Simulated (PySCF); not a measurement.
A PySCF script (with the pyscf-properties extension) for the NMR shieldings of `C#C[CH2][Ge@H]([CH]=O)[CH2]Cl`, C$_{5}$H$_{7}$ClGeO, on a GFN2-xTB geometry:

```python
import basis_set_exchange as bse
import numpy as np
from pyscf import gto, dft
from pyscf.prop import nmr

atoms = """
C     2.683483    0.211931    0.768822
C     1.933231   -0.075195   -0.119954
C     0.992612   -0.411725   -1.159824
Ge   -0.870221    0.085287   -0.598213
C    -0.966791    2.016383   -0.016050
O    -1.831445    2.772380   -0.349656
C    -1.330488   -1.095839    0.950409
Cl   -1.323028   -2.762516    0.335346
H     3.377052    0.447091    1.520010
H     1.020212   -1.486490   -1.348492
H     1.260814    0.106532   -2.082627
H    -1.879697   -0.203527   -1.691636
H    -0.154693    2.350773    0.661946
H    -0.595049   -1.040589    1.750083
H    -2.320405   -0.906506    1.357923
"""
names = dict.fromkeys(["C", "Ge", "O", "Cl", "H"], "pcSseg-1")
basis = {el: gto.basis.parse(bse.get_basis(n, elements=[el], fmt="nwchem")) for el, n in names.items()}
mol = gto.M(atom=atoms, basis=basis, charge=0, verbose=0)
mf = dft.RKS(mol, xc="PBE0")
mf.grids.level = 2
mf.grids.alignment = dft.numint.BLKSIZE   # the property module wants whole blocks of grid points
mf.conv_tol = 1e-9
mf.kernel()

calc = nmr.RKS(mf)   # GIAO
C = mf.mo_coeff
Co = C[:, mf.mo_occ > 0]
resp = mf.gen_response(singlet=True, hermi=2)
def vind(x):   # induced exchange potential for any number of trial vectors
    d = np.einsum("pi,xij,qj->xpq", C, 2 * x.reshape(-1, C.shape[1], Co.shape[1]), Co, optimize=True)
    return np.einsum("xpq,pi,qj->xij", resp(d - d.transpose(0, 2, 1)), C, Co, optimize=True).ravel()
mo1, _ = nmr.rhf.solve_mo1(calc, with_cphf=vind)
sigma = calc.kernel(mo1)
for i, s in enumerate(sigma):   # ppm
    print("%2d %-2s %9.2f" % (i, mol.atom_pure_symbol(i), np.trace(s) / 3))
```

Question: What are the results?

Answer: 
```
 0 C     111.29
 1 C     101.71
 2 C     184.39
 3 Ge   1453.19
 4 C     -49.10
 5 O    -583.97
 6 C     155.92
 7 Cl    928.74
 8 H      30.12
 9 H      29.14
10 H      29.54
11 H      27.48
12 H      19.34
13 H      27.91
14 H      28.46
```

These numbers come from an equivalent density-fitted implementation of the same equations, which agrees with the script to about 0.01 ppm for H and up to a few tenths of a ppm for heavy atoms, so last digits may differ.

Relativistic effects, spin–orbit coupling among them, are left out; they matter for Ge and for the light atoms bonded to it.

Size and cost of the density-fitted run: 202 basis functions, 51 s wall time on 1 thread of an Arm Neoverse V1, shared host; peak memory 0.88 GiB.
